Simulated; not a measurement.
Computed with an electronic-structure code on PBE0-D4/def2-TZVP structures; ΔE is electronic, products minus reactants. CCSD(T)/CBS is the MP2 limit (def2-TZVPP, def2-QZVPP) plus CCSD(T) − MP2 in def2-TZVPP, frozen cores. This one scheme is used for every species. DFT in def2-TZVPP. def2 core potentials past Kr. For Sb outer-core shells are correlated without core-valence functions, which leaves a few kJ/mol of doubt a bond. One conformer a species, not always the lowest.

`C[O][Sb]([SiH3])[Cl]` + H₂ → `[SiH3][SbH][Cl]` + CH₃OH  (hydrogenolysis of the Sb–O bond)

Q: Is it downhill or uphill in electronic energy at CCSD(T)/CBS, and by how much? (Estimate.)

A: the program gave: Uphill: ΔE = +4.4 kJ/mol.

Q: What do these levels give: LDA (SPW92), BLYP-D4, r2SCAN-D4, B97M-V, B2PLYP, BLYP, r2SCAN, PBE0, r2SCANh, HF/def2-SVP, CCSD/def2-TZVPP, CCSD(T)/def2-TZVPP? (Best estimate.)

A: The calculation gave: LDA (SPW92) -1.8, BLYP-D4 19.1, r2SCAN-D4 6.1, B97M-V 3.3, B2PLYP -0.4, BLYP 2.8, r2SCAN 3.8, PBE0 -14.3, r2SCANh -1.7, HF/def2-SVP -46.5, CCSD/def2-TZVPP -11.5, CCSD(T)/def2-TZVPP -3.6 kJ/mol.

Largest T1 diagnostic among the species: 0.014.

At CCSD(T), def2-SVP lies −22.2 kJ/mol from the extrapolated value and def2-TZVPP −8.0 kJ/mol. From BLYP to BHLYP (50 % exact exchange), in def2-TZVPP and without D4, ΔE moves by −19.2 kJ/mol. In def2-TZVPP, CCSD(T) changes the Hartree–Fock value by +27.1 kJ/mol (the triples alone add +7.9 kJ/mol) and MP2 changes it by +36.3 kJ/mol.

Wall-clock times of runs on species here (2 to 11 atoms): CCSD(T)/def2-SVP single point (4 runs), 0.1 to 7 s each on 2 to 4 threads; CCSD(T)/def2-QZVPP single point (2 runs), 0.15 to 87 s each on 2 threads. They ran on AMD EPYC 9R45 or Intel Xeon Platinum 8488C (where recorded). Some hosts were shared, and the program was a development build.
